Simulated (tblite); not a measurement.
C₇H₉BGe.
Atom-mapped SMILES: `[BH2:1][C@@H:2]1[GeH2:3][C:4](=[CH2:5])/[C:6]1=[CH:7]/[C:8]#[CH:9]` (hydrogens: H10, H11 on B1; H12 on C2; H13, H14 on Ge3; H15, H16 on C5; H17 on C7; H18 on C9)

Computed with GFN2-xTB (tblite), gas phase: L-BFGS steps from a force-field or distance-geometry start until the largest atomic force falls under 0.01 eV/Å.

Step 84: E = -613.9981 eV
```
atom  x, y, z in Å  |  force x, y, z in eV/Å
B1     -1.0626   -1.6702   -0.9532    0.006  -0.009   0.005
C2     -0.3313   -1.0338    0.2394   -0.022   0.025  -0.008
Ge3    -1.8825   -0.0627    1.1706   -0.025   0.005   0.022
C4     -0.6851    1.3083    0.4133    0.013   0.017  -0.019
C5     -0.6999    2.6154    0.1743    0.002  -0.011   0.019
C6      0.3229    0.3071    0.0600    0.021  -0.003  -0.014
C7      1.6008    0.5352   -0.2759    0.019  -0.002  -0.007
C8      2.5278   -0.4905   -0.5205    0.014  -0.028  -0.027
C9      3.3331   -1.3610   -0.7216   -0.001   0.024   0.014
H10    -1.4089   -2.7871   -0.8872    0.003   0.002   0.009
H11    -1.3509   -1.0242   -1.8872    0.016   0.007   0.000
H12     0.2317   -1.7144    0.8779   -0.001   0.011  -0.004
H13    -3.3282   -0.1759    0.7283   -0.003  -0.013   0.007
H14    -1.8827   -0.2263    2.6801   -0.009  -0.003   0.002
H15    -1.5156    3.2400    0.4993   -0.011  -0.005  -0.018
H16     0.1020    3.1108   -0.3544   -0.010  -0.012   0.013
H17     1.9754    1.5477   -0.3608    0.010  -0.003   0.013
H18     4.0453   -2.1117   -0.8941   -0.022  -0.003  -0.006
```

Step 85: E = -613.9983 eV
```
atom  x, y, z in Å  |  force x, y, z in eV/Å
B1     -1.0575   -1.6744   -0.9494    0.007  -0.004   0.006
C2     -0.3311   -1.0331    0.2435   -0.017   0.023  -0.007
Ge3    -1.8854   -0.0617    1.1676   -0.036   0.008   0.019
C4     -0.6863    1.3095    0.4124    0.020  -0.003   0.000
C5     -0.6973    2.6175    0.1793   -0.003  -0.013   0.010
C6      0.3226    0.3080    0.0616    0.017  -0.008  -0.027
C7      1.5995    0.5357   -0.2780    0.022   0.002   0.004
C8      2.5274   -0.4892   -0.5231   -0.001  -0.030  -0.030
C9      3.3301   -1.3612   -0.7279    0.002   0.022   0.012
H10    -1.4075   -2.7897   -0.8801    0.005  -0.005   0.012
H11    -1.3397   -1.0326   -1.8877    0.013   0.012  -0.007
H12     0.2309   -1.7107    0.8860   -0.002   0.010  -0.004
H13    -3.3292   -0.1787    0.7180    0.005  -0.011   0.010
H14    -1.8936   -0.2229    2.6774   -0.008  -0.002   0.001
H15    -1.5131    3.2421    0.5035   -0.013   0.000  -0.018
H16     0.1069    3.1119   -0.3462   -0.005  -0.001   0.012
H17     1.9737    1.5482   -0.3644    0.012   0.005   0.010
H18     4.0410   -2.1121   -0.9042   -0.019  -0.003  -0.003
```

Step 86: E = -613.9986 eV
```
atom  x, y, z in Å  |  force x, y, z in eV/Å
B1     -1.0514   -1.6800   -0.9447    0.004   0.002   0.004
C2     -0.3314   -1.0318    0.2484   -0.007   0.012  -0.005
Ge3    -1.8898   -0.0600    1.1640   -0.031   0.013   0.009
C4     -0.6871    1.3106    0.4114    0.021  -0.021   0.022
C5     -0.6941    2.6198    0.1858   -0.006  -0.010  -0.001
C6      0.3224    0.3087    0.0628    0.005  -0.008  -0.031
C7      1.5984    0.5359   -0.2808    0.018   0.006   0.012
C8      2.5264   -0.4883   -0.5273   -0.018  -0.023  -0.029
C9      3.3273   -1.3609   -0.7356    0.009   0.014   0.008
H10    -1.4044   -2.7937   -0.8709    0.007  -0.011   0.014
H11    -1.3272   -1.0430   -1.8880    0.011   0.013  -0.011
H12     0.2298   -1.7059    0.8956   -0.004   0.009  -0.003
H13    -3.3306   -0.1805    0.7050    0.009  -0.009   0.013
H14    -1.9078   -0.2188    2.6741   -0.008  -0.002   0.000
H15    -1.5100    3.2445    0.5092   -0.014   0.003  -0.017
H16     0.1127    3.1138   -0.3355    0.001   0.008   0.011
H17     1.9718    1.5483   -0.3689    0.015   0.011   0.006
H18     4.0365   -2.1121   -0.9163   -0.012  -0.008  -0.001
```

Step 87: E = -613.9988 eV
```
atom  x, y, z in Å  |  force x, y, z in eV/Å
B1     -1.0437   -1.6862   -0.9391   -0.001   0.008  -0.002
C2     -0.3319   -1.0302    0.2543    0.004  -0.002  -0.004
Ge3    -1.8953   -0.0575    1.1605   -0.012   0.015  -0.003
C4     -0.6873    1.3118    0.4112    0.016  -0.030   0.040
C5     -0.6910    2.6220    0.1928   -0.008  -0.001  -0.012
C6      0.3224    0.3094    0.0641   -0.009  -0.002  -0.025
C7      1.5975    0.5361   -0.2832    0.008   0.008   0.016
C8      2.5246   -0.4881   -0.5325   -0.031  -0.012  -0.026
C9      3.3239   -1.3608   -0.7450    0.015   0.004   0.004
H10    -1.3979   -2.7992   -0.8612    0.008  -0.015   0.015
H11    -1.3136   -1.0543   -1.8875    0.010   0.011  -0.014
H12     0.2280   -1.7003    0.9068   -0.007   0.010  -0.002
H13    -3.3317   -0.1814    0.6896    0.007  -0.006   0.014
H14    -1.9248   -0.2138    2.6705   -0.009  -0.002   0.000
H15    -1.5071    3.2469    0.5151   -0.014   0.001  -0.015
H16     0.1185    3.1164   -0.3236    0.007   0.015   0.009
H17     1.9700    1.5485   -0.3735    0.017   0.013   0.004
H18     4.0308   -2.1127   -0.9310   -0.004  -0.014   0.000
```

Q: Estimate the geometry and energy of step 88. (The exact step hangs on the optimiser's Hessian estimate; all steps are aligned on step 87, rigid shifts and turns removed.)

A: E = -613.9991 eV, largest force 0.057 eV/Å
```
atom  x, y, z in Å  |  force x, y, z in eV/Å
B1     -1.0347   -1.6925   -0.9331   -0.006   0.010  -0.009
C2     -0.3324   -1.0284    0.2613    0.013  -0.013  -0.004
Ge3    -1.9013   -0.0543    1.1571    0.014   0.011  -0.015
C4     -0.6869    1.3131    0.4127    0.006  -0.030   0.048
C5     -0.6882    2.6240    0.1995   -0.009   0.010  -0.020
C6      0.3225    0.3101    0.0662   -0.018   0.006  -0.008
C7      1.5968    0.5364   -0.2847   -0.003   0.008   0.014
C8      2.5217   -0.4885   -0.5384   -0.038  -0.001  -0.021
C9      3.3195   -1.3612   -0.7557    0.019  -0.005  -0.001
H10    -1.3878   -2.8056   -0.8524    0.007  -0.014   0.016
H11    -1.2985   -1.0649   -1.8861    0.008   0.006  -0.015
H12     0.2259   -1.6944    0.9195   -0.008   0.010   0.000
H13    -3.3324   -0.1817    0.6729    0.003  -0.004   0.015
H14    -1.9432   -0.2085    2.6670   -0.010  -0.002   0.001
H15    -1.5050    3.2493    0.5197   -0.011  -0.004  -0.012
H16     0.1237    3.1192   -0.3120    0.011   0.017   0.007
H17     1.9689    1.5488   -0.3771    0.018   0.011   0.003
H18     4.0229   -2.1144   -0.9483    0.002  -0.017   0.002
```

The energy changes by -0.0003 eV. The first-order estimate −F·Δx gives -0.0004 eV and the mean of the old and new forces, exact on a quadratic surface, -0.0003 eV. The step makes an angle of 85° with the force vector and moves no atom by more than 0.019 Å.

The cost below is that of the whole relaxation. Hardware: one thread, Arm Neoverse N1 (aarch64), no GPU, on a shared host. Cost: 1.6 s of wall time.
